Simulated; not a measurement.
Reaction (hydrogenolysis of the Si–F bond): `B[Si](C)(F)Cl` + H₂ → `B[SiH](C)Cl` + H–F

Isolated molecules relaxed with PBE0-D4/def2-TZVP; ΔE leaves out vibrations. CBS: MP2 limit from def2 TZ/QZ plus the TZ coupled-cluster correction, frozen cores. This one scheme is used for every species. DFT in def2-TZVPP.

```csv
level,ΔE (kcal/mol)
PBE0,28.5
CCSD/CBS(def2),29.8
```

**Question.** What does CCSD(T)/CBS give? (Estimate.)

**Answer.** Computed: +30.1 kcal/mol. The listed levels differ from it by -1.6, -0.3 kcal/mol.

Largest T1 diagnostic among the species: 0.011.

CCSD(T)/CBS has its own doubt, a few kJ/mol and more with outer-core shells, so smaller differences from it don't rank the levels.

Wall-clock times of runs on species here: CCSD(T)/def2-TZVPP single point (4 runs), 0.1 s to 2.4 min each. They ran on 2 to 4 threads of Arm Neoverse V1 or Arm Neoverse V2 (where recorded). Some shared hosts; development build.
